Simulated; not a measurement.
Reaction (cleavage of the B–Ga bond): `C[BH][GaH][CH3]` + `BNC` → `BN(C)BC` + `[CH3][GaH2]`

Program: an electronic-structure code. Geometries: PBE0-D4/def2-TZVP. ΔE: electronic, gas phase. CCSD(T)/CBS adds triple-zeta CCSD(T) − MP2 to the extrapolated MP2 energy (def2 sets, frozen cores). DFT in def2-TZVPP. B3LYP here is the variant with VWN-RPA as its local correlation; programs differ in this. For Ga outer-core shells are correlated without core-valence functions, which leaves a few kJ/mol of doubt a bond. Scalar relativity is left out up to krypton. One conformer a species, not always the lowest.

| level | ΔE (eV) |
| --- | --- |
| r2SCAN-D4 | -1.13 |
| B3LYP-D4 | -1.15 |
| ωB97X-V | -1.18 |
| PBE | -1.00 |
| B3LYP | -1.10 |
| SCS-MP2/def2-TZVPP | -1.24 |
| HF/CBS(def2) | -1.29 |
| MP2/CBS(def2) | -1.22 |

(1) What does CCSD(T)/CBS give? (Estimate.)

Largest T1 diagnostic among the species: 0.012.

Answers

(1) The program gave: -1.16 eV. The listed levels differ from it by 0.03, 0.01, -0.02, 0.16, 0.06, -0.08, -0.13, -0.06 eV.

From PBE to PBE0 (25 % exact exchange), in def2-TZVPP and without D4, ΔE moves by −0.08 eV. The D4 term adds −0.05 eV with B3LYP and −0.03 eV with PBE0; it sums over pairs of atoms, weighted by their polarisabilities, and B3LYP, whose exchange is more repulsive, gets the larger term.

CCSD(T)/CBS has its own doubt, a few kJ/mol and more with outer-core shells, so smaller differences from it don't rank the levels.

Wall-clock times of runs on species here (7 to 14 atoms): PBE0-D4/def2-TZVPP single point (4 runs), 0.85 to 3.1 s each; r2SCAN-D4/def2-TZVPP single point (4 runs), 1.5 to 5 s each; PBE0-D4/def2-TZVP relaxation (4 runs), 4.7 to 35 s each; CCSD(T)/def2-TZVPP single point (4 runs), 10 s to 3.3 min each. They ran on 2 to 4 threads of Arm Neoverse V1 or Arm Neoverse V2 (where recorded). Some hosts were shared with other jobs. The program was a development build.
